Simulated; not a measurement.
Family: Si29H36 with surface Si-H replaced by Si-Br. Gas-phase values, no solvent. Each species was relaxed from one start; no search for lower structures was made at this level. All members: neutral, multiplicity 1. Level: PBE0-D3(BJ)/def2-SVP // PBE-D3(BJ)/def2-SVP.  Orbital energies are measured against the vacuum level.

```json
[
 {"species": "Si29H36 nanodot", "k (number of Br groups)": "0", "LUMO (eV)": "-1.82"},
 {"species": "Si29H35(Br)1 nanodot, groups spread as far apart as possible", "k (number of Br groups)": "1", "LUMO (eV)": "withheld"},
 {"species": "Si29H34(Br)2 nanodot, groups spread as far apart as possible", "k (number of Br groups)": "2", "LUMO (eV)": "-2.10"},
 {"species": "Si29H32(Br)4 nanodot, groups spread as far apart as possible", "k (number of Br groups)": "4", "LUMO (eV)": "-2.20"},
 {"species": "Si29H30(Br)6 nanodot, groups spread as far apart as possible", "k (number of Br groups)": "6", "LUMO (eV)": "-2.51"},
 {"species": "Si29H27(Br)9 nanodot, groups spread as far apart as possible", "k (number of Br groups)": "9", "LUMO (eV)": "-2.79"},
 {"species": "Si29H24(Br)12 nanodot, groups spread as far apart as possible", "k (number of Br groups)": "12", "LUMO (eV)": "-3.00"}
]
```

Question: Fit LUMO = a + b·x to the 6 complete rows by least squares, with x = k, the number of Br groups. Give a, b and the rms residual, and predict the withheld value.

Answer: Means of the 6 rows: x̄ = 5.5, ȳ = -2.4033 eV. Σ(x − x̄)² = 99.5 and Σ(x − x̄)(y − ȳ) = -9.86, so b = -0.099 and a = ȳ − b·x̄ = -1.859 eV. The rms residual is 0.047 eV. At x = 1 the line gives -1.96 eV. The run for Si29H35(Br)1 nanodot, groups spread as far apart as possible gave -1.96 eV, so the line is off by 0.00 eV, within twice the rms residual.

Codes: unnamed code.
